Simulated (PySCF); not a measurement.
Species: phenylboronic acid, C₆H₇BO₂.
Z-matrix (Å and degrees, PBE0-D3(BJ)/def2-TZVP geometry), rows numbered from 1:
```
O 
B   1  1.3620
O   2  1.3687  1  117.69
C   2  1.5636  1  118.64  3  -179.60
C   4  1.3970  2  120.03  1    12.39
C   5  1.3854  4  121.17  2   179.35
C   6  1.3879  5  119.97  4     0.41
C   7  1.3872  6  119.90  5     0.02
C   8  1.3859  7  119.71  6    -0.32
H   1  0.9610  2  111.86  3     1.15
H   3  0.9585  2  113.62  1  -176.28
H   5  1.0841  4  118.86  2    -0.60
H   6  1.0842  5  120.05  4  -179.73
H   7  1.0842  6  120.11  5   179.84
H   8  1.0840  7  120.13  6   179.56
H   9  1.0872  4  120.30  2     1.45
```

Computed with PySCF at wB97X-D/pcSseg-2, non-relativistic, on one gas-phase PBE0-D3(BJ)/def2-TZVP geometry that isn't relaxed in the solvent. The solvent is an IEF-PCM continuum (van der Waals radii × 1.2). Only the electrostatic response of the medium enters.

Gas phase at wB97X-D/pcSseg-2: HOMO -9.14 eV, LUMO 0.85 eV, dipole 1.29 D.

Q: What does the continuum do to the energy, the frontier levels and the dipole at wB97X-D/pcSseg-2 in chloroform?

A: 
```csv
solvent,ε,E(solvent) − E(gas) (kcal/mol),polarisation term (kcal/mol),distortion of the solute (kcal/mol),HOMO (eV),LUMO (eV),dipole (D)
chloroform,4.711,-5.49,-5.96,0.47,-9.14,0.85,1.70
```

The polarisation term is half the interaction of the solute with the surface charges that it induces; the rest is the cost of distorting the solute's density. The sum is the electrostatic part of solvation alone.

Q: Which radius a makes the point-dipole formula ΔE = −[(ε − 1)/(2ε + 1)]·μ²/a³ give the value in chloroform, with the gas-phase dipole?

A: μ = 0.507 au and |ΔE| = 0.00876 Eh give a = 1.16 Å; the farthest nucleus lies 3.77 Å from the centroid of the nuclei, so such a sphere wouldn't even hold the nuclei. The formula assumes a rigid point dipole at the centre of a sphere.

On Intel Xeon at 2.50 GHz, 2 threads (shared host), this took 3.6 min wall, 7.4 min CPU and 2.9 GiB of memory at its peak. This is the whole shielding run at wB97X-D/pcSseg-2 in chloroform, SCF included.

The pairwise dispersion term of wB97X-D wasn't added to the energies; at a given geometry it leaves orbitals and properties as they are.
